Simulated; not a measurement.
The numbers below are computed, except where a source is named.
Problem. The mendelevium ion Md83+, configuration [Ar]. Level of theory: scalar-relativistic Kohn-Sham, SCAN, spin-polarised, spherical densities, finite nucleus; meta-GGA in the generalised Kohn-Sham scheme; Fermi nuclear charge, rms radius 5.89 fm (estimated from 0.836 A^(1/3) + 0.57 fm) (a radial shooting solver on a logarithmic mesh with Libxc functionals). Some entries of the table are withheld. Estimate them.

orbital,occ.,eigenvalue (hartree),r(max) (bohr)
1s,2,(1),0.006773
2s,2,(2),(3)
2p,6,-1114.439,0.03641
3s,2,(4),0.1147
3p,6,-458.8239,(5)

Solution. 
(1) 1s eigenvalue (hartree): -5664.027
(2) 2s eigenvalue (hartree): -1323.338
(3) 2s r(max) (bohr): 0.04139
(4) 3s eigenvalue (hartree): -518.2818
(5) 3p r(max) (bohr): 0.1184

Cost: the calculation behind this took 0.14 s on one thread (processor not recorded).
